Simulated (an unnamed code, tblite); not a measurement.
Forces on SnEt(SiH3)3 (C₂H₁₄Si₃Sn) at its PBE-D4/def2-SVP geometry. Charge 0, multiplicity 1.

In the def2 sets Sn takes a core potential; there is no spin–orbit coupling. The xTB rows come from tblite.

GFN1-xTB (tblite), largest force 0.81 eV/Å:

```xyz
20
positions Å, forces eV/Å
Sn   -0.188   -0.208    0.370    0.109    0.089    0.570
C    -0.347   -0.278   -1.824   -0.373   -0.363   -0.408
C     0.590    0.710   -2.518    0.275    0.291   -0.295
H    -1.411   -0.078   -2.069    0.717   -0.051   -0.064
H    -0.137   -1.325   -2.123   -0.067    0.718   -0.031
H     0.492    0.656   -3.624   -0.038   -0.062    0.545
H     0.380    1.759   -2.224    0.004   -0.602   -0.050
H     1.655    0.512   -2.276   -0.606   -0.007   -0.028
Si   -1.831   -1.875    1.476   -0.214   -0.212    0.019
H    -1.539   -3.285    1.032   -0.313    0.647    0.355
H    -3.253   -1.550    1.100    0.656   -0.334    0.316
H    -1.712   -1.817    2.976   -0.184   -0.152   -0.757
Si   -0.715    2.202    1.159   -0.063    0.271   -0.040
H    -2.108    2.604    0.749    0.746   -0.008    0.309
H     0.253    3.186    0.552   -0.599   -0.341    0.427
H    -0.614    2.309    2.658   -0.095    0.126   -0.782
Si    2.244   -0.791    1.044    0.269   -0.064   -0.052
H     2.602   -2.186    0.598    0.020    0.740    0.319
H     2.420   -0.713    2.538    0.088   -0.087   -0.787
H     3.218    0.166    0.406   -0.332   -0.599    0.434
```

GFN2-xTB (tblite), largest force 0.95 eV/Å:

```
Sn 0.159 0.125 0.926
C -0.186 -0.175 -0.318
C 0.180 0.198 -0.293
H 0.688 -0.053 -0.125
H -0.072 0.692 -0.092
H -0.007 -0.036 0.657
H 0.020 -0.704 -0.115
H -0.708 0.008 -0.086
Si -0.375 -0.374 0.062
H -0.192 0.681 0.270
H 0.688 -0.210 0.235
H -0.062 -0.030 -0.783
Si -0.124 0.467 0.024
H 0.684 -0.135 0.232
H -0.494 -0.430 0.332
H -0.054 -0.041 -0.760
Si 0.467 -0.129 0.000
H -0.113 0.682 0.246
H -0.077 -0.043 -0.757
H -0.423 -0.491 0.344
```

HF/def2-TZVP (unnamed code), largest force 0.89 eV/Å:

```
Sn 0.007 0.025 -0.345
C -0.576 -0.594 0.131
C 0.484 0.518 -0.546
H 0.850 -0.127 0.066
H -0.141 0.843 0.108
H 0.072 0.038 0.833
H 0.133 -0.810 -0.220
H -0.821 0.122 -0.180
Si -0.437 -0.444 0.242
H -0.110 0.475 0.162
H 0.479 -0.121 0.139
H -0.044 -0.023 -0.508
Si -0.150 0.635 0.200
H 0.472 -0.123 0.149
H -0.337 -0.329 0.219
H -0.040 -0.025 -0.504
Si 0.640 -0.165 0.165
H -0.107 0.472 0.160
H -0.049 -0.033 -0.502
H -0.324 -0.334 0.229
```

Wall time with 20 atoms in the input: unnamed code, 19 s on 4 threads, on Intel Xeon at 2.5 GHz. Time covers all that its run computed. The hosts were shared, so the times are rough. The unnamed code was a development build.
